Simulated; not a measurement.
Results of a calculation; reference values are marked as such.
Species: Pd4+. Configuration: [Ar] 3d10 4s2 4p(1/2: 1, 3/2: 4) 4d(3/2: 4, 5/2: 3) (not the ground configuration). Level of theory: Dirac Kohn-Sham, relativistic LDA (MacDonald-Vosko exchange, VWN5 correlation), spin-unpolarised, spherical densities, finite nucleus; Fermi nuclear charge, rms radius 4.5318 fm (a radial shooting solver on a logarithmic mesh with Libxc functionals).

Normalised radial functions P(r) = r R(r) (large component), r in bohr:

r	4p1/2	4d5/2
0.002731	0.0067	0.0000
0.003528	0.0099	0.0000
0.004593	0.0148	0.0001
0.005981	0.0224	0.0002
0.007788	0.0338	0.0004
0.01006	0.0504	0.0008
0.0131	0.0755	0.0018
0.01706	0.1115	0.0037
0.02221	0.1609	0.0075
0.02892	0.2244	0.0150
0.03736	0.2957	0.0285
0.04865	0.3669	0.0534
0.06335	0.4103	0.0957
0.08249	0.3868	0.1621
0.1066	0.2609	0.2523
0.1387	0.0089	0.3638
0.1807	-0.3181	0.4652
0.2352	-0.5820	0.5026
0.3039	-0.6016	0.4169
0.3957	-0.2684	0.1649
0.5152	0.3348	-0.2248
0.6709	0.9127	-0.6383
0.8667	1.1518	-0.9123
1.128	0.9872	-0.9597
1.469	0.6018	-0.7853
1.913	0.2575	-0.5017
2.472	0.0760	-0.2468
3.218	0.0129	-0.0830
4.191	0.0011	-0.0175

4p1/2: eigenvalue -112.81 eV, 2 radial nodes at r = 0.140, 0.449 bohr, <r> = 0.990 bohr, 90 % of the charge inside 1.46 bohr. 4d5/2: eigenvalue -58.305 eV, 1 radial node at r = 0.446 bohr, <r> = 1.24 bohr, 90 % of the charge inside 1.90 bohr.

The run behind this took 0.15 s (wall time) on one thread (processor not recorded).
